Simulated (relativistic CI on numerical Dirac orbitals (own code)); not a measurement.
Slater and spin-orbit integrals, Ra79+

These numbers are calculated, not measured: Dirac-Coulomb-Breit CI, KLI orbitals optimised for each configuration, model QED (radiative potential, 1s self-energy scaled to tabulated hydrogen-like ionisation energies), unscaled Slater integrals (own radial code, finite nucleus).

Slater integrals F^k, G^k are unscaled and averaged over j, outside the closed core 1s2; ζ comes from projecting the Hamiltonian with its Breit term on Σ l·s of the shell.

- 2s2 2p5: ζ(2p) = 1.6928e+07 cm⁻¹; <r>(2p) = 0.05431, <r^2>(2p) = 0.003634 (bohr units).
- 2s2 2p4 3s: F^2(2p,2p) = 1.7083e+06, ζ(2p) = 1.7091e+07, G^1(2p,3s) = 190980 cm⁻¹; <r>(2p) = 0.05408, <r^2>(2p) = 0.003602, <r>(3s) = 0.1426, <r^2>(3s) = 0.02335 (bohr units).
- 2s2 2p4 3p: F^2(2p,2p) = 1.7076e+06, ζ(2p) = 1.709e+07, F^2(2p,3p) = 494320, G^0(2p,3p) = 204590, G^2(2p,3p) = 217930, ζ(3p) = 4.8259e+06 cm⁻¹; <r>(2p) = 0.0541, <r^2>(2p) = 0.003605, <r>(3p) = 0.1413, <r^2>(3p) = 0.02327 (bohr units).

Averages of the first 10 configurations, taken without configuration mixing, which lowers the lowest level and can move excited configurations by several eV; other configurations of the list can lie among them:

| Configuration | Parity | States | Average energy above the lowest level (eV) |
| --- | --- | --- | --- |
| 2s2 2p5 | odd | 6 | 1051.0 |
| 2s 2p6 | even | 2 | 3787.7 |
| 2s2 2p4 3s | even | 30 | 14107.7 |
| 2p6 3s | even | 2 | 19580.9 |
| 2s2 2p4 3p | odd | 90 | 14890.0 |
| 2p6 3p | odd | 6 | 20346.7 |
| 2s2 2p4 3d | even | 150 | 15492.6 |
| 2p6 3d | even | 10 | 20949.8 |
| 2s 2p5 3s | odd | 24 | 16805.3 |
| 2s 2p5 3p | even | 72 | 17579.3 |

Timing: the run behind this needed 0.45 s (wall time) on one thread (processor not recorded).
